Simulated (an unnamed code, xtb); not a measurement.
One start, two levels: [germylsilane]+ (intended: bonds 3 Ge–H, 1 Ge–Si, 3 H–Si), torsions set: H3-Si1-Ge2-H6 = 60 deg.

```xyz
8

Si    -0.0463    -0.8557     0.8649
Ge     0.0383     0.7814    -0.7890
H      1.1022    -0.7249     1.7623
H     -1.2738    -0.7282     1.6493
H     -0.0159    -2.1841     0.2514
H      1.2594     0.7463    -1.6666
H     -1.0899     0.7667    -1.7790
H      0.0259     2.1987    -0.2931
```
Charge +1, spin multiplicity 2.

With GFN2-xTB (xtb 6.7.1) the first stationary point (minimum) lies 12.0 kcal/mol below the start; the intended bonds are there; point group C3v.

Question: What does r2SCAN/def2-TZVP, unrestricted in the unnamed code give from the same start?

Answer: The same connectivity: the first stationary point (minimum) lies 32.5 kcal/mol below the start; the intended bonds are there; point group C3v.
Distances (Å): Si1–Ge2 2.736, Si1–H3 1.474, Si1–H4 1.474, Si1–H5 1.474, Ge2–H6 1.521, Ge2–H7 1.521, Ge2–H8 1.521; angles (°): Ge2–Si1–H3 97.8, Ge2–Si1–H4 97.9, Ge2–Si1–H5 97.8, H3–Si1–H4 118.2, H3–Si1–H5 118.2, H4–Si1–H5 118.2, Si1–Ge2–H6 97.0, Si1–Ge2–H7 97.2, Si1–Ge2–H8 97.1, H6–Ge2–H7 118.5, H6–Ge2–H8 118.5, H7–Ge2–H8 118.5. GFN2-xTB: This xTB method has no spin polarisation; the multiplicity only sets the occupations.
r2SCAN: <S²> = 0.76. Bonds are judged by distance (1.2 times the sum of covalent radii, 1.32 for bridging hydrogen, 1.5 where pieces are held stiffly; atoms across a flat four-ring of two O, N, S or halogen bridges, and doubly bridged s-block atoms, are not joined).
